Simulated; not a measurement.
Program: an electronic-structure code.

The input (input.yaml):

```yaml
crystal:
  periodic: [false, false, false]
  atoms:
    - { symbol: "N", position_ang: [-0.67463, 1.35438, 0.415514] }
    - { symbol: C, position_ang: [-0.092423, 0.195185, 0.281024] }
    - { symbol: Si, position_ang: [0.695067, -1.343318, 0.757057] }
    - { symbol: O, position_ang: [1.081696, -2.176288, -0.773951] }
    - { symbol: H, position_ang: [-0.155971, 2.244962, 0.455442] }
    - { symbol: H, position_ang: [-1.697212, 1.466824, 0.490211] }
    - { symbol: H, position_ang: [0.843483, -1.741756, -1.625307] }
magnetization:
  spin_polarized: true
basis:
  gaussian: { orbitals: "6-31G" }
hamiltonian:
  xc: pbe
  dispersion: d4
neb:
  order_check: false
  images: 5
  f_tol: 0.05
  max_iterations: 8
  max_displacement: 0.02
  optimiser: quickmin
  final_atoms:
    - { symbol: "N", position_ang: [-0.67331582, 1.27047315, 0.39780431] }
    - { symbol: C, position_ang: [-0.491637, 0.15058979, -0.24016972] }
    - { symbol: Si, position_ang: [0.69185387, -1.23917826, -0.34442387] }
    - { symbol: O, position_ang: [2.05826664, -1.2385897, -1.2505266] }
    - { symbol: H, position_ang: [-0.09126822, 1.63244291, 1.17304241] }
    - { symbol: H, position_ang: [-1.44320915, 1.90414287, 0.13992718] }
    - { symbol: H, position_ang: [-0.05068033, -2.47989176, 0.1243363] }
  initial_path: idpp
```

Launched with:

```bash
$ dft run input.yaml --threads 1 --pin off --max-ram 2048MiB --backend cpu --events-out ev --progress --plain --runs-dir out
```

Does this input run?

The program refused the input.

```
Error: YAML parse error: error: line 24 column 14: unknown variant `quickmin`, expected one of quadratic_models, fire, lbfgs
  --> <input>:24:14
   |
22 |   max_iterations: 8
23 |   max_displacement: 0.02
24 |   optimiser: quickmin
   |              ^ unknown variant `quickmin`, expected one of quadratic_models, fire, lbfgs
25 |   final_atoms:
26 |     - { symbol: "N", position_ang: [-0.67331582, 1.27047315, 0.39780431] }
```

The PBE-D4/6-31G path search behind this (7 atoms in its input) lasted 0.01 s of wall time on one thread of Intel Xeon 6975P-C (Granite Rapids). The host was shared, and the program was a development build.
